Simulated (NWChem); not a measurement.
```json
[
 {"": "A", "SMILES": "C([SiH3])C", "formula": "C2H8Si", "geometry optimised at": "PBE-D3(BJ)/def2-SVP"},
 {"": "B", "SMILES": "[Si@H](C#C)(Cl)C=O", "formula": "C3H3ClOSi", "geometry optimised at": "PBE0/def2-SVP"},
 {"": "C", "SMILES": "O[Si]C", "formula": "CH4OSi, singlet", "geometry optimised at": "PBE-D3(BJ)/def2-SVP"},
 {"": "D", "SMILES": "C(C=O)(F)(F)[SiH3]", "formula": "C2H4F2OSi", "geometry optimised at": "PBE0/def2-SVP"}
]
```

Task: Rank by dipole moment, lowest first, as NWChem gives it at PBE/def2-SVP. Flexible species stand in one conformer each, which need not be the lowest.

Result: C (0.55 D), A (0.88 D), B (1.52 D), D (1.91 D)
